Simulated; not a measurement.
Valence configurations of Bh III (all share [Rn]). Calculated with a radial shooting solver on a logarithmic mesh with Libxc functionals: scalar-relativistic Kohn-Sham, PBE, spin-polarised, spherical densities, finite nucleus; open shells are filled with parallel spins first (spin-orbit coupling, left out, can overturn this in heavy ions); Fermi nuclear charge, rms radius 5.97 fm (estimated from 0.836 A^(1/3) + 0.57 fm). Energies are relative to 5f14 6d4 7s1; eigenvalues in eV for spin up.

| valence | E (eV) | moment (Bohr magnetons) | e(5f) | e(6d) | e(7p) | e(7s) |
|---|---|---|---|---|---|---|
| 5f14 6d4 7s1 | 0.000 | 5 | -55.008 | -22.781 | - | -23.888 |
| 5f14 6d4 7p1 | 9.750 | 5 | -56.937 | -24.267 | -15.170 | - |
| 5f13 6d4 7s2 | 36.537 | 5 | -63.616 | -25.443 | - | -25.136 |
| 5f14 6d3 7s1 7p1 | 9.162 | 5 | -59.015 | -25.503 | -15.736 | -25.938 |
| 5f14 6d4 7s0.5 7p0.5 | 4.849 | 5 | -55.979 | -23.535 | -14.707 | -24.464 |
| 5f12 6d6 7s1 | 75.259 | 7 | -67.865 | -25.598 | - | -25.086 |
| 5f13 6d4 7s1 7p1 | 44.203 | 7 | -65.455 | -27.206 | -16.059 | -26.719 |
| 5f13.5 6d4 7s1.5 | 17.551 | 5 | -59.277 | -24.095 | - | -24.521 |
| 5f13.5 6d4.5 7s1 | 16.375 | 6 | -58.172 | -23.580 | - | -24.266 |
| 5f13 6d5 7p1 | 43.897 | 7 | -63.274 | -25.894 | -15.487 | - |

NIST lists [Rn] 5f14 6d4 7s1 as the ground configuration; this level of theory agrees among the configurations tried. The energies are those of spherical high-spin densities, not of single terms.

Run times: 10 timed runs behind this needed 0.37 to 0.43 s of wall time each (median 0.41 s), on one thread (processor not recorded).
